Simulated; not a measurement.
Values are calculated unless marked as measured or tabulated.
The mendelevium ion Md+, 100 electrons, occupied as [Rn] 5f13 7s1. Level of theory: Dirac Kohn-Sham, LDA (Slater exchange, Perdew-Wang correlation), spin-unpolarised, spherical densities, point nucleus; open shells fill j = l - 1/2 first (a radial shooting solver on a logarithmic mesh with Libxc functionals).

Unscreened Slater integrals over Kohn-Sham orbitals (eV). Large and small components are both included.

\begin{tabular}{lr}
integral & value \\ \hline
F0(7s1/2,7s1/2) & 7.1970 \\
F0(7s1/2,5f7/2) & 9.1118 \\
G3(7s1/2,5f7/2) & 0.52060 \\
F0(7s1/2,5f5/2) & 9.1424 \\
G3(7s1/2,5f5/2) & 0.47311 \\
F0(7s1/2,6p3/2) & 8.7662 \\
G1(7s1/2,6p3/2) & 1.2187 \\
F0(5f7/2,5f7/2) & 22.510 \\
F2(5f7/2,5f7/2) & 10.940 \\
F4(5f7/2,5f7/2) & 7.0884 \\
F6(5f7/2,5f7/2) & 5.1881 \\
F0(5f7/2,5f5/2) & 22.947 \\
F2(5f7/2,5f5/2) & 11.179 \\
F4(5f7/2,5f5/2) & 7.2523 \\
G2(5f7/2,5f5/2) & 11.158 \\
G4(5f7/2,5f5/2) & 7.2417 \\
G6(5f7/2,5f5/2) & 5.3044 \\
F0(5f7/2,6p3/2) & 16.899 \\
F2(5f7/2,6p3/2) & 7.0305 \\
G2(5f7/2,6p3/2) & 4.4178 \\
G4(5f7/2,6p3/2) & 3.2446 \\
F0(5f5/2,5f5/2) & 23.406 \\
F2(5f5/2,5f5/2) & 11.442 \\
F4(5f5/2,5f5/2) & 7.4361 \\
F0(5f5/2,6p3/2) & 17.074 \\
F2(5f5/2,6p3/2) & 6.9515 \\
G2(5f5/2,6p3/2) & 4.1786 \\
G4(5f5/2,6p3/2) & 3.0989 \\
F0(6p3/2,6p3/2) & 14.695 \\
F2(6p3/2,6p3/2) & 7.9707 \\
\end{tabular}

The run behind this took 0.3 s (wall time) on one thread (processor not recorded).
